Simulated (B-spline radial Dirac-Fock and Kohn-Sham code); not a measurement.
How core holes in Re²⁺ decay

System: the Re²⁺ ion, [Xe] 4f14 5d5, inside a Watson sphere of charge -2 and radius 1.6 Å (a model of the Madelung potential; inside it an electron's potential energy is raised by 18.0 eV).

Method: one-electron (LDA, Dirac) transition rates at Dirac-Fock energies. Computed with a B-spline atomic structure program.

Partial widths are in eV. Coster-Kronig decay leaves a hole in the same principal shell; its rates are the weakest part of the model, often 1.5 to 2.5 times too large and more for N holes. Holes without an open Auger channel, or with an unreliable SCF state, are not listed.

```
hole  radiative  Auger  Coster-Kronig  total  fluorescence yield  lifetime (fs)
   K       39.4   1.59              0   41.0               0.961         0.0161
  L1      0.873   1.92           6.02   8.82              0.0990         0.0746
  L2       1.49   2.82          0.692   5.01               0.298          0.131
  L3       1.34   3.62              0   4.95               0.270          0.133
  M1     0.0317   1.05           17.0   18.1             0.00176         0.0364
  M2     0.0337   1.16           11.2   12.4             0.00272         0.0531
  M3     0.0353   1.41           7.75   9.20             0.00384         0.0715
  M4     0.0419   1.84         0.0502   1.94              0.0216          0.340
  M5     0.0395   1.92              0   1.96              0.0201          0.335
  N1    0.00106  0.118           13.4   13.5            7.85e-05         0.0487
  N2    0.00178  0.124           12.2   12.3            0.000145         0.0535
  N3    0.00113  0.135           9.46   9.60            0.000118         0.0686
  N4    0.00144  0.152           7.28   7.44            0.000194         0.0885
  N5    0.00127  0.173           6.94   7.12            0.000179         0.0925
  N6   1.22e-06  0.140              0  0.140            8.68e-06           4.69
  N7   1.10e-06  0.139              0  0.139            7.90e-06           4.74
```
